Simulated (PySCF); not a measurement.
C6H5CuO, charge -1, doublet, at the geometry of the source list (the multiplicity is a formal guess) (in this run its highest filled SCF level lies above zero, so its values depend strongly on the basis, on diffuse functions most of all). Base run: DF-CAMB3LYP/pcseg-1 run with PySCF.

Input for PySCF:
```python
from pyscf import gto, scf, dft

mol = gto.Mole()
mol.atom = '''
    Cu    0.52210000    0.22760000    0.87150000
    C    -1.36000000   -0.37300000    0.03070000
    C    -0.37400000   -1.32420000   -0.31370000
    C     0.61420000   -0.67010000   -1.08020000
    C     0.23970000    0.68570000   -1.21030000
    C    -0.97990000    0.86930000   -0.52410000
    H    -2.27850000   -0.57650000    0.55420000
    H    -0.41180000   -2.37850000   -0.09940000
    H     1.46170000   -1.13940000   -1.54970000
    H     0.75220000    1.42950000   -1.79600000
    H    -1.55940000    1.77620000   -0.49780000
    O     1.97340000    0.86150000    3.28510000
    C     1.40040000    0.61180000    2.32980000
'''
mol.basis = 'pcseg-1'
mol.charge = -1
mol.spin = 1
mol.verbose = 3
mol.build()

mf = dft.UKS(mol)
mf.xc = 'camb3lyp'
mf = mf.density_fit(auxbasis='def2-universal-jkfit')
mf.kernel()
```

The base run was repeated with changes; each row names its change, and settings that it needs were set with it.

```tsv
change	ΔE vs base (µEh)	grid points	electrons on the grid	outcome
base	0.0	168472	79.00004	converged
grids.radi_method = delley	0.6	176440	79.00004	converged
grids.atom_grid = (150, 974)	-	-	-	cut at the time limit
grids.level = 0	-	-	-	not converged
small_rho_cutoff = 0	0.0	168472	79.00004	converged
grids.level = 1	10.1	56064	78.99995	converged
grids.radi_method = gauss_chebyshev	-0.1	163472	79.00004	converged
grids.level = 5	1.1	463288	79.00000	converged
grids.prune = dft.gen_grid.sg1_prune	-	-	-	stopped with an error
grids.atom_grid = (30, 110)	-896	31920	78.99982	converged
grids.level = 7	1.1	944088	79.00000	converged
```

Open shells are given as the SCF converged; they aren't shown to be the lowest states, and a large step between rows can be another state.

- grids.prune = dft.gen_grid.sg1_prune: ended with `IndexError: index 29 is out of bounds for axis 0 with size 19`
